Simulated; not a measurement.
Isolated molecules relaxed with PBE0-D4/def2-TZVP; ΔE leaves out vibrations. CCSD(T)/CBS is the MP2 limit (def2-TZVPP, def2-QZVPP) plus CCSD(T) − MP2 in def2-TZVPP, frozen cores.

`BC1=C(C)S1` + `F[C@H]1[SiH2][C@@H]1F` → `B[SiH]1[C@@H](F)[C@@H]1F` + `CC1=CS1`  (formal exchange of groups at a B–C bond)

`BC1=C(C)S1`:

```xyz
10

B    -0.864   -0.090    2.002
C     0.145   -0.039    0.917
C     0.582    0.016   -0.312
C     0.217    0.076   -1.727
S     2.061   -0.017    0.587
H    -2.011   -0.081    1.656
H    -0.565   -0.137    3.154
H     0.657   -0.778   -2.250
H    -0.865    0.073   -1.857
H     0.643    0.979   -2.171
```

`F[C@H]1[SiH2][C@@H]1F`:

Z-matrix (Å, degrees):
```
C
Si 1 1.877
C 1 1.494 2 66.6
F 1 1.367 2 130.3 3 109.4
H 1 1.092 2 109.9 3 -106.4
H 2 1.477 1 115.2 3 112.7
H 2 1.477 1 123.1 3 -94.9
F 3 1.367 1 119.3 2 -124.4
H 3 1.092 1 112.3 2 102.9
```

`B[SiH]1[C@@H](F)[C@@H]1F`:

Z-matrix (Å, degrees):
```
Si
C 1 1.914
B 1 1.961 2 119.3
C 1 1.925 2 45.0 3 -93.8
H 1 1.480 2 110.1 3 159.1
F 2 1.364 1 125.8 3 -16.7
H 2 1.089 1 111.1 3 -157.5
H 3 1.193 1 123.2 2 153.0
H 3 1.194 1 117.6 2 -27.2
F 4 1.363 1 124.9 2 -110.0
H 4 1.088 1 111.8 2 109.0
```

`CC1=CS1`:

```xyz
8

C    -1.115    0.006   -0.140
C     0.319    0.073    0.112
C     1.536   -0.268   -0.054
S     1.432    1.064    1.200
H    -1.647   -0.233    0.784
H    -1.341   -0.753   -0.892
H    -1.481    0.976   -0.487
H     2.297   -0.865   -0.522
```

| species | CCSD(T)/def2-TZVPP energy (Eh) |
| --- | --- |
| `BC1=C(C)S1` | -539.53500 |
| `F[C@H]1[SiH2][C@@H]1F` | -566.92839 |
| `B[SiH]1[C@@H](F)[C@@H]1F` | -592.28928 |
| `CC1=CS1` | -514.14669 |

Question: Work out ΔE.

Answer: ΔE = (-592.28928) + (-514.14669) − (-539.53500) − (-566.92839) = 0.02742 Eh = +72.0 kJ/mol. CCSD(T)/CBS gives +71.0 kJ/mol.

Largest T1 diagnostic among the species: 0.018.

From PBE to PBE0 (25 % exact exchange), in def2-TZVPP and without D4, ΔE moves by −5.1 kJ/mol.

Wall times of runs on species here (8 to 11 atoms): PBE0-D4/def2-TZVPP single point (4 runs), 2.1 to 5.5 s each on 2 to 4 threads; MP2/def2-QZVPP single point (4 runs), 17 to 45 s each on 2 to 4 threads; PBE0-D4/def2-TZVP relaxation (4 runs), 21 s to 2.3 min each on 2 to 4 threads; PBE0-D4/def2-TZVP vibrational analysis (3 runs), 80 s to 3.8 min each on 2 threads; CCSD(T)/def2-TZVPP single point (4 runs), 43 s to 12 min each on 2 to 4 threads. They ran on Arm Neoverse V1 or Arm Neoverse V2. The hosts were shared with other jobs. The program was a development build.
